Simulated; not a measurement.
PBE against CCSD(T) for [LaCl2]+, multiplicity 1. Each level is taken at its own relaxed geometries (where no basis is named, def2-TZVP with def2 ECPs; correlated levels with the program's default frozen cores; DFT functionals carry a dispersion term only where D3 is named).

The structure compared is the lowest at CCSD(T) among those that both levels reach and that pass the checks made (modes over 15 cm⁻¹, clear bonding, no singlet with degenerate open orbitals and, where defined, T1 under 0.022 for singlets or 0.03 for open shells and <S²> within 0.1 of the pure value). Its geometry at CCSD(T):

```xyz
3

La     0.0000     0.0000    -0.9719
Cl     2.0541     0.0000     0.4859
Cl    -2.0541     0.0000     0.4859
```
Charge +1, spin multiplicity 1.

| quantity | PBE | CCSD(T) | PBE − CCSD(T) |
|---|---|---|---|
| mean Cl–La bond (Å) | 2.506 | 2.519 | -0.013 |
| highest mode (cm⁻¹) | 372 | 379 | -7 |
| harmonic zero-point energy (kcal/mol) | 1.18 | 1.19 | -0.02 |

The ab initio and DFT runs are restricted. CCSD(T) started from a stationary point reached with B3LYP (VWN5)-D3(BJ)/def2-TZVP with def2 ECPs. Only some starts were tried; other isomers or loose complexes may lie lower. Modes are matched by rank, not by symmetry. 

CCSD(T) is a level with limits of its own, so these are differences from it and not errors. Differences are taken before rounding.
Like structures have the same bonds, angles within 12° and torsions within 30°; open shells and d-metal species must also agree within 0.045 Å and 12 % in the top mode, and such a diatomic may not be both longer by over 0.015 Å and stiffer by over 3 % at one level, to screen out the grossest mismatches of electronic state.
Spin–orbit coupling is left out, which matters for heavy atoms.
CCSD(T): Frozen orbitals beyond the core potentials: 10.
Bonds are judged by distance (1.2 times the sum of covalent radii, 1.32 for bridging hydrogen, 1.5 where pieces are held stiffly; atoms across a flat four-ring of two O, N, S or halogen bridges, and doubly bridged s-block atoms, are not joined).
